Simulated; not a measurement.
BFH4O (SMILES BF.O) moved off its minimum; all values from the program, cores frozen in correlated methods.
(charge 0, multiplicity 1)
```xyz
7

B     -0.7019     0.1710     0.2147
H     -0.7972     0.3892     1.3746
H     -1.6271    -0.3417    -0.5893
F      0.1882     1.2880    -0.4204
O      0.3130    -1.2278     0.2798
H      0.9528    -0.9036     0.6760
H      0.6118    -1.3639    -0.6457
```

| level | largest force (eV/Å) | on atom | rms difference from CCSD(T)/cc-pVTZ (eV/Å) | dipole (D) |
|---|---|---|---|---|
| HF/def2-TZVPP | 11.87 | H6 | 0.491 | 4.21 |
| PBE/def2-TZVPP | 13.23 | H6 | 0.237 | 4.13 |
| r2SCAN/def2-TZVPP | 12.77 | H6 | 0.088 | 4.19 |
| B3LYP/def2-TZVPP | 12.78 | H6 | 0.123 | 4.15 |
| wB97M-V/def2-TZVPP | 12.77 | H6 | 0.095 | 4.16 |
| MP2/cc-pVTZ | 12.92 | H6 | 0.046 | 4.15 |
| CCSD(T)/cc-pVTZ | 12.87 | H6 | 0.000 | 4.14 |

The differences count from one level among others, with limits of its own. Forces at CCSD(T)/cc-pVTZ (eV/Å):

```json
[
 {"atom": "B1", "Fx": "0.466", "Fy": "1.338", "Fz": "-2.747"},
 {"atom": "H2", "Fx": "-0.398", "Fy": "-0.041", "Fz": "0.152"},
 {"atom": "H3", "Fx": "1.436", "Fy": "1.238", "Fz": "1.417"},
 {"atom": "F4", "Fx": "-1.971", "Fy": "-3.098", "Fz": "1.277"},
 {"atom": "O5", "Fx": "-9.359", "Fy": "-4.090", "Fz": "-7.167"},
 {"atom": "H6", "Fx": "10.154", "Fy": "4.682", "Fz": "6.369"},
 {"atom": "H7", "Fx": "-0.327", "Fy": "-0.029", "Fz": "0.698"}
]
```
